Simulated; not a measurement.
Coupled-cluster diagnostics for B₄C⁺ (the lowest doublet isomer of a short search).

Geometry of the doublet (PBE0-D4/def2-SVP):

| atom | x (Å) | y (Å) | z (Å) |
| --- | --- | --- | --- |
| B1 | 0.5298 | -1.0838 | 1.0008 |
| B2 | -0.3863 | 1.0951 | -0.2686 |
| B3 | -0.3410 | 0.1127 | -1.5258 |
| B4 | 0.0863 | 0.4462 | 1.1020 |
| C5 | 0.1112 | -0.5701 | -0.3084 |

Correlated methods freeze 5 core orbitals. In CCSD on the charge 1 doublet the largest single amplitude is 0.24, so its Hartree–Fock determinant may place the open shell otherwise than the density functionals do. The structure comes from a short search, and lower isomers may exist.

Geometry of the charge 1 quartet (PBE0-D4/def2-SVP):

```csv
atom,x (Å),y (Å),z (Å)
B1,-0.936,1.321,0.198
B2,1.101,-0.491,-0.120
B3,-0.382,-1.639,-0.152
B4,0.635,1.002,0.068
C5,-0.419,-0.194,0.005
```

**Question.** Estimate the CCSD(T) correlation energy, the shares of MP2 and (T), T1 and the reference's ⟨S²⟩ for: charge 1, doublet, own geometry in def2-TZVPP; charge 1, quartet, own geometry in def2-TZVPP; and the rough time on 4 threads of Arm Neoverse V2 on a shared host.

**Answer.** 
```
                          state       basis  correlation (eV)  MP2 share (%)  (T) share (%)     T1  ⟨S²⟩ (pure)  wall time                                          remarks
charge 1, doublet, own geometry  def2-TZVPP           -13.414           85.3            7.3  0.061  1.38 (0.75)       29 s  large T1 (0.061), spin-contaminated (⟨S²⟩ 1.38)
charge 1, quartet, own geometry  def2-TZVPP           -12.400           88.1            6.6  0.035  3.88 (3.75)       32 s                    spin-contaminated (⟨S²⟩ 3.88)
```
Customary marks for T1 are 0.02 (closed shells), 0.045 (open shells) and about 0.05 (3d metals). T1 exceeds 0.02 in 2 of 2 rows and 0.045 in 1; the higher it lies, the less the single-reference result can be trusted.
